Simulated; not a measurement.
**Energy profile**

The step: CH₆OSSi ([CH3][O][SiH2][SH]) + H₂ → CH₆OSi ([CH3][O][SiH3]) + H₂S; bonds formed: Si1–H8, S2–H7; bonds broken: Si1–S2, H7–H8 (atoms numbered as in the saddle structure below).

```xyz
12
angstrom
Si 0.0411 -0.7254 -0.4033
S 0.2831 -2.6684 1.1078
O -0.4590 0.7562 -0.9463
C 0.1082 1.9701 -0.5225
H 1.5177 -0.7252 -0.4735
H -0.8613 -1.5288 -1.2460
H -0.0941 -0.9718 1.3828
H -0.2710 -0.0704 1.1671
H -1.0277 -2.9574 1.1677
H 1.1765 2.0228 -0.7634
H -0.4057 2.7874 -1.0307
H -0.0078 2.1109 0.5604
```

Electronic energies by CCSD(T) at an estimated basis limit (MP2 extrapolated from triple and quadruple zeta, plus CCSD(T) − MP2 in triple zeta), on PBE0-D4/def2-TZVP structures; CH8OSSi, closed shell; no counterpoise correction. Computed with an electronic-structure code (basis: def2-TZVPP and def2-QZVPP); correlated methods freeze the cores. Extrapolation: Hartree–Fock as exp(−7.88 √X), correlation as X^−2.97.

Problem. Give the profile in kcal/mol, counted from the separated reactants. (To be estimated.)

Solution. The calculation gives:
```csv
point,kcal/mol
"separated: CH6OSSi (linked as [CH3][O][SiH2][SH]; Si1, S2, O3, C4, H5, H6, H9, H10, H11, H12; singlet) + H2 (H7, H8; singlet)",0.00
start structure,-0.52
saddle,53.83
end structure,10.83
"separated: CH6OSi (linked as [CH3][O][SiH3]; Si1, O3, C4, H5, H6, H8, H10, H11, H12; singlet) + H2S (S2, H7, H9; singlet)",12.77
```

T1 diagnostic: at most 0.013.

For scale, one of the runs: CCSD(T)/def2-TZVPP, 258 basis functions, launched by `dft run in.yaml --threads 4 --pin off --events-out ev --progress --plain --max-ram 9574MiB`. The run took 2.8 min on 4 CPU threads of an Arm Neoverse V1 (shared host), with 5.7 GiB of host memory at its peak.
